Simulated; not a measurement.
Results at the PBE0-D4/def2-TZVP geometry: size of the dipole moment (ωB97M-V/def2-TZVPP) 1.03 D; HOMO–LUMO gap (PBE/def2-TZVPP) 2.55 eV; HOMO energy (PBE/def2-TZVPP) -5.67 eV.

Each molecule was computed in one conformer, which needn't be the lowest.

(1) Which molecule gave them?
A. `C1=N[SiH2]C[Se]1`
B. `BN([SiH3])[SiH2]C`
C. `[OH][AlH][SiH2][SeH]`
D. `B[SiH2][SiH](C)N`

Answers

(1) D. The others give `C1=N[SiH2]C[Se]1`: 1.38, 3.86, -5.65; `[OH][AlH][SiH2][SeH]`: 2.65, 3.38, -5.68; `BN([SiH3])[SiH2]C`: 1.12, 5.54, -7.05.

Wall-clock times of runs on species here: PBE0-D4/def2-TZVP vibrational analysis (2 runs), 90 s to 2.2 min each. They ran on 2 to 4 threads of AMD EPYC 7R13 or Arm Neoverse V2, plus one NVIDIA H100 GPU for one of the runs. Shared hosts and GPUs; development build.
